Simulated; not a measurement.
Input (PBE/def2-TZVP):

Input:
```yaml
crystal:
  periodic: [false, false, false]
  atoms:
    - {symbol: Zr, position_ang: [0.02008603, 0.00278907, -0.00841683]}
    - {symbol: H, position_ang: [0.47326178, -0.55954638, 1.70764292]}
    - {symbol: H, position_ang: [-0.64044715, 1.73401202, -0.19011303]}
    - {symbol: H, position_ang: [-0.63625573, -1.28602851, -1.18085669]}
basis:
  gaussian:
    orbitals: def2-TZVP
hamiltonian:
  xc: {name: PBE}
magnetization: {spin_polarized: true, initial_magnetization: 1}
relax: {f_tol: 0.003, max_steps: 100}
```

End of the output:

```
relax step   5: F+E_penalty+E_count = -1326.11010631 eV  Δ(F+E_penalty+E_count) = -4.621e-6 eV  max|allowed force component| = 7.113e-5 eV/Å  Δτ_max = 0.0005 Å  (22 SCF iters, accepted)
integrals: 0.01 GiB planned
453 factors; their error is unknown
mean field: 0.15 GiB planned
mean field evaluation 96: about -1326.1064 eV, gradient 1.1e0 eV
mean field evaluation 128: about -1326.1101 eV, gradient 1.6e-2 eV
mean field -1326.11010631 eV, -48.7336475372 hartree, gradient 2.9e-5 eV, S^2 0.752425; 7 other end points of the search recorded, 0 dependent functions left out
the calculation of the forces begins
reference -1326.11016523 eV, -48.7336497024 hartree; 8, 7 occupied and 50, 51 virtual orbitals, 453 factors
Total energy: -1326.11016523 eV, -48.7336497024 hartree
Atom 0 at     0.071802     0.009969    -0.030089 Å, force     0.000009     0.000022     0.000021 eV/Å
Atom 1 at     0.449055    -0.557026     1.699867 Å, force     0.000032    -0.000037     0.000062 eV/Å
Atom 2 at    -0.654182     1.714965    -0.180044 Å, force    -0.000020     0.000071    -0.000027 eV/Å
Atom 3 at    -0.650030    -1.276682    -1.161477 Å, force    -0.000022    -0.000057    -0.000056 eV/Å
Dipole moment:     0.278728     0.038703    -0.116799 e Å
```

The spin state was set by rule; other spins were not relaxed.
